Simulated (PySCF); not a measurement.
GeI₃, charge +1, singlet, at a GFN2-xTB geometry (a state made from the parent by changing its charge) (all electrons, no relativity). Base run: HF/STO-3G run with PySCF.

Geometry (Å):
```xyz
4

I      2.3036    -0.9641     0.0515
Ge     0.0000     0.0000     0.0000
I     -1.9872    -1.5132    -0.0125
I     -0.3165     2.4773    -0.0390
```
Charge +1, spin multiplicity 1.
All else is at PySCF's defaults.

The base run was repeated with changes; each row names its change, and settings that it needs were set with it.

| change | basis functions | E (Eh) | HOMO (eV) | HOMO-LUMO gap (eV) |
|---|---|---|---|---|
| base | 99 | -22603.76830 | -13.34 | 9.82 |
| basis = x2c-SVPall; relativity = spin-free X2C; nucleus = Gaussian (with nucmod='G') | 140 | -23432.25235 | -15.05 | 9.31 |
| basis = jorge-DZP-DKH; relativity = none | 187 | -22594.25999 | -15.45 | 9.25 |
| basis = ANO-RCC-VDZP; relativity = spin-free X2C; nucleus = Gaussian (with nucmod='G') | 156 | -23434.16488 | -15.24 | 9.19 |
| basis = x2c-SVPall; relativity = none | 140 | -22240.04610 | -16.20 | 9.87 |
| basis = jorge-DZP-DKH; relativity = spin-free X2C | 187 | -23418.14774 | -15.19 | 8.91 |
| basis = x2c-SVPall; relativity = spin-free X2C | 140 | -23432.79790 | -15.05 | 9.31 |
| basis = ANO-RCC-VDZP; relativity = spin-free X2C | 156 | -23434.89353 | -15.24 | 9.19 |
| basis = jorge-DZP-DKH; relativity = spin-free X2C; nucleus = Gaussian (with nucmod='G') | 187 | -23417.52946 | -15.19 | 8.91 |
| basis = ANO-RCC-VDZP; relativity = none | 156 | -22085.11901 | -16.36 | 9.57 |

Totals shift with the method and basis; they matter in differences.

Basis sets contracted for a relativistic Hamiltonian are a mismatch without it, so the rows without relativity aren't non-relativistic limits. No row has spin-orbit coupling; sets with core potentials leave out the core electrons.
